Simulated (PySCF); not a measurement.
I2Pb (SMILES [I][Pb][I]), singlet, geometry from GFN2-xTB (such geometries of metal compounds can be far from the true shape) (core potentials on I, Pb).

Input for PySCF:
```python
from pyscf import gto, scf, dft

mol = gto.Mole()
mol.atom = '''
    Pb   -0.00852880   -0.00721361    0.96279553
    I     1.06067820   -1.86389256   -0.74947342
    I    -1.04748270    1.87505324   -0.74013476
'''
mol.basis = 'def2-tzvp'
mol.ecp = {'I': 'def2-tzvp', 'Pb': 'def2-tzvp'}
mol.verbose = 4
mol.build()

mf = dft.RKS(mol)
mf.xc = 'b3lyp5'
mf.kernel()
```

Problem. What does this run give for the HOMO-LUMO gap, HOMO energy, total energy, dipole moment, Mulliken (on the basis functions themselves) charges in atom order, number of basis functions?

Solution. 
| Property | Result |
|---|---|
| HOMO-LUMO gap | 3.65 eV |
| HOMO energy | -6.92 eV |
| total energy | -788.4033 Eh |
| dipole moment | 3.20 D |
| Mulliken (on the basis functions themselves) charges in atom order | Pb1 0.62, I2 -0.31, I3 -0.31 |
| number of basis functions | 150 |

Problem. Roughly what does it cost on one core?

Solution. roughly 30 core-seconds.
